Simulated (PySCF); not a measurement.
Structure problem from calculated spectra and properties.

Formula: C3H12OSi3.

* 13C NMR: chemical shifts (computed TMS as zero) by class: 142.2 (1 C), 118.8 (1 C), 71.0 (1 C) ppm [GIAO PBE0/pcSseg-1]
* UV, strongest line: among the 6 lowest singlet transitions: S3 at 6.35 eV (195 nm, f = 0.087) [TDDFT PBE0/def2-SVPD]
* 1H NMR: chemical shifts (computed TMS as zero) by class: 5.97 (1 H), 5.69 (1 H), 5.62 (1 H), 5.36 (2 H), 4.43 (2 H), 3.62 (3 H), 3.37 (2 H) ppm [GIAO PBE0/pcSseg-1]
* UV, first state: lowest singlet excitation: 5.94 eV (209 nm, f = 0.013) [TDDFT PBE0/def2-SVPD]
* NMR, other nuclei: isotropic shieldings of nuclei other than C and H, by class: 334 (1 O), 372 (1 Si), 465 (1 Si), 482 (1 Si) ppm [GIAO PBE0/pcSseg-1]
* Rotational structure: rotational constants A, B, C: 1.959, 0.806, 0.658 GHz [GFN2-xTB]

The electronic properties come from PySCF, for the isolated species, density fitting. Levels stand in brackets. The structure is a single GFN2-xTB conformer in the gas phase; no vibrational or solvent corrections. NMR classes are plain means over equivalent atoms (diastereotopic ones count apart unless rotation or inversion swaps them), as if these changed places fast.

Q: Give a SMILES that accounts for the data.

A: Numbering: `[CH2:1]=[CH:2][CH2:3][O:4][SiH2:5][SiH2:6][SiH3:7]`. Its formula, C3H12OSi3, gives 1 degree of unsaturation: 0 rings and 1 π bond in the structure found. 3 carbons fall into 3 classes; from least to most shielded: alkene CH carbon [C2] (142.2 ppm), terminal =CH2 carbon [C1] (118.8 ppm), sp3 carbon bound to oxygen [C3] (71.0 ppm). Hydrogen classes from least to most shielded: 1 H on an alkene CH carbon, C2 (5.97 ppm), 1 H on a terminal =CH2 carbon, C1 (5.69 ppm), 1 H on a terminal =CH2 carbon, C1 (5.62 ppm), 2 H on an oxygen-bound silicon, Si5 (5.36 ppm), 2 H on an sp3 carbon bound to oxygen, C3 (4.43 ppm, a mean of values up to 0.6 ppm apart in this geometry), 3 H on an SiH3 silicon, Si7 (3.62 ppm), 2 H on an SiH2 silicon, Si6 (3.37 ppm). The other shieldings belong to: 334 ppm, silyl ether oxygen [O4]; 372 ppm, oxygen-bound silicon [Si5]; 465 ppm, SiH3 silicon [Si7]; 482 ppm, SiH2 silicon [Si6]. S1 is mainly HOMO→LUMO (weight 0.91); the largest Löwdin shares of the orbital it empties are 0.35 on the terminal =CH2 carbon, 0.32 on the alkene CH carbon and 0.09 on the sp3 carbon bound to oxygen, of the orbital it fills 0.29 on the oxygen-bound silicon, 0.23 on the SiH2 silicon, 0.15 on the SiH3 silicon and 0.07 on an Si–H hydrogen. The optimised geometry has point group C1 and is an asymmetric top. Structure: `C=CCO[SiH2][SiH2][SiH3]`. Computed isomers that give other values at the same levels: `C[C@H]1C[SiH2]O[SiH2][SiH2]1` (13C chemical shifts (computed TMS as zero) by class: 22.5 (1 C), 20.5 (1 C), 17.5 (1 C) ppm); `O=CCC[SiH2][SiH2][SiH3]` (13C chemical shifts (computed TMS as zero) by class: 214.7 (1 C), 47.5 (1 C), 2.8 (1 C) ppm); `CC(=O)[Si](C)([SiH3])[SiH3]` (13C chemical shifts (computed TMS as zero) by class: 243.6 (1 C), 41.9 (1 C), -5.1 (1 C) ppm). The assignments are read from this structure; whether some other isomer fits the data as well wasn't checked.

Conformer computed: `[CH2:1]=[CH:2][CH2:3][O:4][SiH2:5][SiH2:6][SiH3:7]`: C1–C2–C3–O4 -5°, C2–C3–O4–Si5 -87°, C3–O4–Si5–Si6 175°, O4–Si5–Si6–Si7 -16°.

Wall time of the runs with 19 atoms in the input: PBE0/pcSseg-1 NMR shielding (4 runs), 44 to 83 s each; TDDFT PBE0/def2-SVPD, 81 s. They ran on one thread of Arm Neoverse N1 or Arm Neoverse V1. This isn't a like-for-like benchmark. The hosts were shared with other jobs.
